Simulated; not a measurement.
Cm27+, 69 electrons, occupied as [Xe] 4f14 5d1 (the NIST ground configuration).

Calculated with a radial shooting solver on a logarithmic mesh with Libxc functionals: scalar-relativistic Kohn-Sham, SCAN, spin-polarised, spherical densities, finite nucleus; open shells are filled with parallel spins first (spin-orbit coupling, left out, can overturn this in heavy ions); meta-GGA in the generalised Kohn-Sham scheme; Fermi nuclear charge, rms radius 5.8153 fm.

Energy parts (eV):
total: -841201.62
kinetic: 1008209.91
electron-nucleus: -2095595.67
Hartree: 259316.37
exchange-correlation: -13132.23

Orbitals (lengths in bohr, moments of r in powers of bohr; <r^-3> diverges for s and p1/2):
orbital  occ.  eigenvalue (eV)      <r^2>  <r^-3>
1s up       1        -129562.3  0.0002317       -
1s down     1        -129562.3  0.0002317       -
2s up       1        -25256.01   0.003438       -
2s down     1        -25255.76   0.003438       -
2p up       3        -20794.12   0.003147   57100
2p down     3        -20793.86   0.003147   57100
3s up       1        -7009.848    0.02198       -
3s down     1        -7009.737    0.02198       -
3p up       3        -5778.390    0.02397   14130
3p down     3        -5778.245    0.02397   14130
3d up       5        -4776.699    0.02005    1505
3d down     5        -4776.447    0.02005    1505
4s up       1        -2347.610    0.09966       -
4s down     1        -2347.200    0.09965       -
4p up       3        -1941.953     0.1169    3854
4p down     3        -1941.559     0.1169    3853
4d up       5        -1556.903     0.1258   381.0
4d down     5        -1556.399     0.1257   381.1
4f up       7        -1161.223     0.1189   87.85
4f down     7        -1160.684     0.1188   87.92
5s up       1        -1022.167     0.3803       -
5s down     1        -1019.920     0.3799       -
5p up       3        -880.8005     0.4551    1143
5p down     3        -878.3711     0.4544    1145
5d up       1        -733.1856     0.5372   110.3

The highest occupied level is 5d up at -733.19 eV. Summed over all electrons, <r^2> = 8.262 bohr^2, which gives a Langevin (diamagnetic) susceptibility term of -6.54 x 10^-6 cm^3/mol. Spin moment in Bohr magnetons: 1.

Empty levels of this run are not shown, since the potential may be unsettled where no density lies.

Run time: the calculation behind this needed 0.28 s on one thread (processor not recorded).
